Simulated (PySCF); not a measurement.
Species: C3HClF2O.
SMILES: `O=C=CC(F)(F)Cl`

Theory: EOM-IP-CCSD/aug-cc-pVDZ in PySCF, restricted Hartree–Fock reference, 11 core orbitals frozen, non-relativistic, gas phase, PBE0-D3(BJ)/def2-SVP geometry.

Hartree–Fock orbital energies give these Koopmans values (eV): HOMO 10.77, HOMO-1 13.22, HOMO-2 13.34, HOMO-3 15.14, HOMO-4 16.65, HOMO-5 18.01, HOMO-6 18.21, HOMO-7 18.49.

Task: What vertical ionisation energies does EOM-IP-CCSD give?

Result: 
```
leading hole (HF orbital)  Koopmans (eV)  EOM-IP-CCSD (eV)  change (eV)  one-hole share
                     HOMO          10.77             10.07        -0.70            0.96
                   HOMO-1          13.22             12.19        -1.03            0.95
                   HOMO-2          13.34             12.34        -1.00            0.95
                   HOMO-3          15.14             13.57        -1.57            0.95
                   HOMO-4          16.65             15.25        -1.40            0.94
                   HOMO-6          18.21             15.37        -2.84            0.94
                   HOMO-5          18.01             16.09        -1.92            0.93
                   HOMO-7          18.49             16.28        -2.21            0.90
```

Task: Does the order of the lines follow the orbital energies?

Result: No: the HOMO-6 hole (15.37 eV) falls below the HOMO-5 hole (16.09 eV). The corrections run from -2.84 to -0.70 eV, with a mean of -1.58 eV over the 8 lines; no line lies above its Koopmans value. Koopmans values leave out both the relaxation of the orbitals and the change in correlation energy.

Task: At what kinetic energies would He I light (21.22 eV) eject these electrons?

Result: 11.15 eV (HOMO), 9.03 eV (HOMO-1), 8.88 eV (HOMO-2), 7.65 eV (HOMO-3), 5.97 eV (HOMO-4), 5.85 eV (HOMO-6), 5.13 eV (HOMO-5), 4.94 eV (HOMO-7).

Lines less than 0.15 eV apart could change places at a higher level. One root was sought for each valence orbital with −ε under 21 eV, eight at most, so deeper holes and satellites are missing; no vibrational structure.

Shape of the structure used: `[O:1]=[C:2]=[CH:3][C:4]([F:5])([F:6])[Cl:7]`: C2–C3–C4–F5 -125°.

One conformer stands for the species.

Run time: the PySCF run behind this (8 atoms in its input) needed 15 min (wall time) on one thread (processor not recorded).
